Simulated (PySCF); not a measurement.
C₂H₂Cl₂, SMILES Cl/C=C\Cl. Heavy atoms are numbered as in [Cl:1]/[CH:2]=[CH:3]\[Cl:4]. Hydrogens are named by the atom that carries them.

Geometry: ωB97X-D3(BJ)/def2-SVP.

These are CAM-B3LYP/def2-TZVPD (PySCF) values and carry that method's errors.

Mulliken values depend strongly on the basis, most of all with diffuse functions as here. ESP charges are fitted to the potential on shells at 1.4 to 2.0 van der Waals radii. Atomic charges (e), one atom of each kind:

| atom | ESP fit | Mulliken | meta-Löwdin | IAO |
|---|---|---|---|---|
| Cl1 | -0.02 | -0.15 | -0.02 | 0.00 |
| C2 (CH) | -0.18 | -0.17 | -0.13 | -0.18 |
| H on C2 | 0.20 | 0.31 | 0.15 | 0.18 |
